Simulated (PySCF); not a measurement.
**Correlation energy of Pb⁻ (lead, charge -1)**

[Xe] 4f14 5d10 6s2 6p3, high-spin 4S determinant. Calculation: PySCF 2.14, in def2-TZVPPD with the def2 core potential (60 electrons) (7s5p4d2f, 56 functions); a scalar-relativistic core potential. Frozen: nothing; 23 electrons correlated.

```tsv
level	correlation energy (mhartree)
CCSD	-409.64
(T)	-9.99
CCSD(T)	-419.63
```

Diagnostics: T1 = 0.0089, D1 = 0.0388, largest double amplitude 0.032.

Spin-orbit coupling is strong in this species (close to jj coupling), so the high-spin LS determinant is a model state, not a physical level.

Cost of the coupled-cluster step: 31 s of wall time on 1 thread of Neoverse-V1 (shared host), for 23 correlated electrons.

Iterations:

```
CC2 = 0
CCSD nocc = (np.int64(13), np.int64(10)), nmo = (56, 56)
frozen orbitals [[], []]
max_cycle = 100
direct = 0
conv_tol = 1e-08
conv_tol_normt = 1e-06
diis_space = 8
diis_start_cycle = 0
Init t2, MP2 energy = -0.444326097607264
Init E_corr(UCCSD) = -0.444326097609202
cycle = 1  E_corr(UCCSD) = -0.396469587670386  dE = 0.0478565099  norm(t1,t2) = 0.0748385
cycle = 2  E_corr(UCCSD) = -0.410539876384461  dE = -0.0140702887  norm(t1,t2) = 0.0167711
cycle = 3  E_corr(UCCSD) = -0.409048050940807  dE = 0.00149182544  norm(t1,t2) = 0.00591532
cycle = 4  E_corr(UCCSD) = -0.409640138028234  dE = -0.000592087087  norm(t1,t2) = 0.00205639
cycle = 5  E_corr(UCCSD) = -0.409668195852243  dE = -2.8057824e-05  norm(t1,t2) = 0.00049218
cycle = 6  E_corr(UCCSD) = -0.409635362066354  dE = 3.28337859e-05  norm(t1,t2) = 0.000176102
cycle = 7  E_corr(UCCSD) = -0.409638269587329  dE = -2.90752098e-06  norm(t1,t2) = 4.19867e-05
cycle = 8  E_corr(UCCSD) = -0.40963938684028  dE = -1.11725295e-06  norm(t1,t2) = 6.27651e-06
cycle = 9  E_corr(UCCSD) = -0.409639212323437  dE = 1.74516842e-07  norm(t1,t2) = 1.79066e-06
cycle = 10  E_corr(UCCSD) = -0.409639204657127  dE = 7.66631031e-09  norm(t1,t2) = 4.59637e-07
UCCSD converged
E(UCCSD) = -192.275146141613  E_corr = -0.4096392046571268
UCCSD(T) correction = -0.00999350201201111
```

The basis has no tight functions for the innermost shells, so their pair energies are far from complete.

This basis was not built for core-valence correlation, so the inner-shell part is incomplete.

Spin-orbit coupling is strong in this species, so the high-spin LS determinant is a model state.
